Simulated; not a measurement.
## Relaxing a trial structure of C2BeS2

The starting geometry of this gas-phase singlet was optimised with GFN2-xTB.

```xyz
5

C     0.6244    0.9129    0.9847
C     0.6970    1.0434   -0.2366
Be   -0.6245   -0.4243    0.1456
S    -0.1562   -0.0795    2.0923
S    -0.0205    0.3995   -1.6111
```

Q: Where would you expect an optimisation with PBE0-D3(BJ)/pcseg-1 to take it?

A: New bonds form, giving a structure given below by its coordinates. Contacts that close: C1–Be3 (2.01 → 1.77 Å), C2–Be3 (2.01 → 1.77 Å).

The energy falls by 0.33 eV over 6 steps:

```tsv
step	E − E(last) (eV)
1	0.328
2	0.168
3	0.043
4	0.003
5	0.000
6	0.000
```

Final geometry (Å):

| atom | x (Å) | y (Å) | z (Å) |
| --- | --- | --- | --- |
| C | 0.6035 | 0.8634 | 0.9838 |
| C | 0.6514 | 1.0200 | -0.2478 |
| Be | -0.4830 | -0.2704 | 0.1707 |
| S | -0.1999 | -0.1227 | 2.1380 |
| S | -0.0518 | 0.3616 | -1.6698 |

Frequencies at the end are all real (lowest 209 cm⁻¹). Run with an electronic-structure code, 11 s on 2 threads of Arm Neoverse N1, on a shared host.
